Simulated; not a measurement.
Reactions of `N#C[O][GaH2]`.

Program: an electronic-structure code. Geometries: PBE0-D4/def2-TZVP. ΔE: electronic, gas phase. CBS: MP2 limit from def2 TZ/QZ plus the TZ coupled-cluster correction, frozen cores. This one scheme is used for every species. Functionals use def2-TZVPP. For Ga, Se outer-core shells are correlated without core-valence functions, which leaves a few kJ/mol of doubt a bond. Scalar relativity is left out up to krypton. Each species was taken in one conformer, which may not be the lowest. Close contacts that the SMILES don't draw, and that count in the energies: Ga···O 2.21 Å in `OB[NH][GaH2]`; Ga···S 2.53 Å in `S[PH][GaH2]`.

```tsv
reaction	CCSD(T)/def2-SVP (eV)	PBE0-D4 (eV)
`N#C[O][GaH2]` + `N#C[SiH](F)F` → `N#C[Si](F)(F)C#N` + `[OH][GaH2]`	-0.59	-0.56
`N#C[O][GaH2]` + `C[SeH]` → `C[Se][GaH2]` + `N#CO`	-0.05	-0.17
`N#C[O][GaH2]` + `NBO` → `OB[NH][GaH2]` + `N#CO`	0.61	0.71
`N#C[O][GaH2]` + CH₃NH₂ → `C[NH][GaH2]` + `N#CO`	0.41	0.50
`N#C[O][GaH2]` + `PS` → `S[PH][GaH2]` + `N#CO`	0.47	0.34
`N#C[O][GaH2]` + `[SiH3]S` → `N#CS[SiH3]` + `[OH][GaH2]`	-0.02	-0.10
`N#C[O][GaH2]` + `C=N` → `C=[N][GaH2]` + `N#CO`	0.73	0.74
```

(1) Give the CCSD(T)/CBS values in the same order. (An estimate is asked.)

Largest T1 diagnostic: 0.017, for `C=[N][GaH2]`.

Results:

(1) The program gave: -0.80, -0.14, 0.65, 0.46, 0.40, -0.23, 0.77 eV.

Wall-clock times of runs on species here (4 to 9 atoms): CCSD(T)/def2-SVP single point (17 runs), 0.35 to 21 s each; PBE0-D4/def2-TZVP vibrational analysis (17 runs), 11 s to 3.9 min each. They ran on 2 to 4 threads of various AMD EPYC, Arm Neoverse and Intel Xeon processors (where recorded). Some hosts were shared with other jobs. The program was a development build.
